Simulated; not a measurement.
Calculated with an electronic-structure code (gas phase, PBE0-D4/def2-TZVP geometries, no zero-point term in ΔE). CBS: MP2 limit from def2 TZ/QZ plus the TZ coupled-cluster correction, frozen cores. DFT in def2-TZVPP. B3LYP here is the variant with VWN-RPA as its local correlation; programs differ in this. Elements past krypton have def2 core potentials. For Ga, Sn outer-core shells are correlated without core-valence functions, which leaves a few kJ/mol of doubt a bond. Scalar relativity is left out up to krypton. Each species was taken in one conformer, which may not be the lowest. Close contacts that the SMILES don't draw, and that count in the energies: Ga···O 2.32 Å in `C[CH](O)[GaH2]`.

`C[CH](O)[SnH3]` + `C[SiH](O)[GaH2]` → `C[SiH](O)[SnH3]` + `C[CH](O)[GaH2]`  (redistribution)

`C[CH](O)[SnH3]`:

```xyz
12

C     0.935   -1.045    0.389
C    -0.072    0.063    0.611
O    -1.330   -0.433    1.039
Sn   -0.492    1.185   -1.197
H     1.898   -0.645    0.063
H     1.111   -1.602    1.319
H     0.584   -1.757   -0.362
H     0.326    0.776    1.346
H    -1.196   -0.966    1.830
H    -1.063    0.110   -2.395
H     0.953    1.920   -1.751
H    -1.654    2.395   -0.892
```

`C[SiH](O)[GaH2]`:

Z-matrix (Å, degrees):
```
C
Si 1 1.872
H 1 1.094 2 110.2
H 1 1.094 2 111.3 3 119.2
H 1 1.092 2 111.3 3 -119.8
O 2 1.664 1 111.6 3 -179.9
Ga 2 2.424 1 114.1 3 64.6
H 2 1.498 1 106.9 3 -60.3
H 6 0.959 2 117.6 1 67.4
H 7 1.578 2 121.2 1 30.4
H 7 1.575 2 122.1 1 -150.8
```

`C[SiH](O)[SnH3]`:

Z-matrix (Å, degrees):
```
C
Si 1 1.867
H 1 1.093 2 111.7
H 1 1.094 2 110.2 3 -119.8
H 1 1.093 2 110.4 3 120.7
O 2 1.655 1 112.2 3 -64.7
Sn 2 2.578 1 109.9 3 58.9
H 2 1.486 1 109.7 3 179.5
H 6 0.958 2 117.8 1 69.7
H 7 1.709 2 112.8 1 169.0
H 7 1.715 2 110.4 1 -71.4
H 7 1.711 2 112.0 1 47.5
```

`C[CH](O)[GaH2]`:

```xyz
11

C    -0.980   -0.719   -0.718
C    -0.421    0.116    0.397
O    -0.039    1.466   -0.061
Ga    1.459    0.033    0.986
H    -1.288   -1.695   -0.334
H    -1.858   -0.248   -1.176
H    -0.237   -0.901   -1.502
H    -1.161    0.281    1.179
H     0.143    1.418   -1.005
H     2.485   -0.330   -0.151
H     1.896    0.580    2.385
```

```
             level  ΔE (kJ/mol)
          B3LYP-D4        -22.4
     HF/def2-TZVPP         -8.5
    MP2/def2-TZVPP        -26.0
SCS-MP2/def2-TZVPP        -21.9
```

Task: What does CCSD(T)/CBS give? (An estimate is asked.)

Result: The calculation gave: -26.3 kJ/mol. The listed levels differ from it by 3.9, 17.8, 0.3, 4.4 kJ/mol.

Largest T1 diagnostic among the species: 0.013.

In def2-TZVPP, CCSD(T) changes the Hartree–Fock value by −14.2 kJ/mol (the triples alone add −2.9 kJ/mol) and MP2 changes it by −17.5 kJ/mol. From PBE to PBE0 (25 % exact exchange), in def2-TZVPP and without D4, ΔE moves by +5.0 kJ/mol.

CCSD(T)/CBS has its own doubt, a few kJ/mol and more with outer-core shells, so smaller differences from it don't rank the levels.

Wall times of runs on species here (11 to 12 atoms): PBE0-D4/def2-TZVPP single point (4 runs), 2.4 to 6.5 s each on 2 to 4 threads; B3LYP-D4/def2-TZVPP single point (4 runs), 3.9 to 11 s each on 2 to 4 threads; PBE0-D4/def2-TZVP relaxation (4 runs), 18 s to 1.9 min each on 2 to 4 threads, plus one NVIDIA H100 GPU for one of the runs; PBE0-D4/def2-TZVP vibrational analysis (2 runs), 75 s to 4.6 min each on 2 threads, plus one NVIDIA H100 GPU for one of the runs; CCSD(T)/def2-TZVPP single point (4 runs), 9 s to 12 min each on 2 to 4 threads, plus one NVIDIA H100 GPU for one of the runs. They ran on various AMD EPYC and Arm Neoverse processors. The hosts and some GPUs were shared, so the times are rough. The program was a development build.
